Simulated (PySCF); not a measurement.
PySCF was given this input:
```python
from pyscf import gto, scf, solvent

mol = gto.Mole()
mol.atom = '''
    F     1.82382863   -0.89022420   -0.11433946
    C     1.11755755    0.22069307   -0.24650654
    C    -0.34237666    0.17040321    0.01126062
    F    -0.65163776    0.02072628    1.32036711
    F    -0.96044864   -0.83215933   -0.62622722
    F    -0.91346910    1.31463171   -0.38170343
    H     1.66445673    1.13665238   -0.37139760
'''
mol.basis = '6-31g'
mol.spin = 1
mol.verbose = 4
mol.build()

mf = scf.UHF(mol)
mf = mf.PCM()
mf.with_solvent.method = 'IEF-PCM'
mf.with_solvent.eps = 4.7113
mf.with_solvent.lebedev_order = 41
mf.kernel()
mf.analyze()
```

Question: What does this run give for the number of basis functions, total energy, nuclear repulsion energy, <S^2>, HOMO energy, dipole moment?

Answer: 
```json
{
 "number_of_basis_functions": "56",
 "total_energy": "-473.8697 Eh",
 "nuclear_repulsion_energy": "259.3908 Eh",
 "<S^2>": "0.762",
 "HOMO energy": "-11.92 eV",
 "dipole_moment": "2.79 D"
}
```

These values belong to the state on which the SCF converged, which isn't shown to be the lowest.
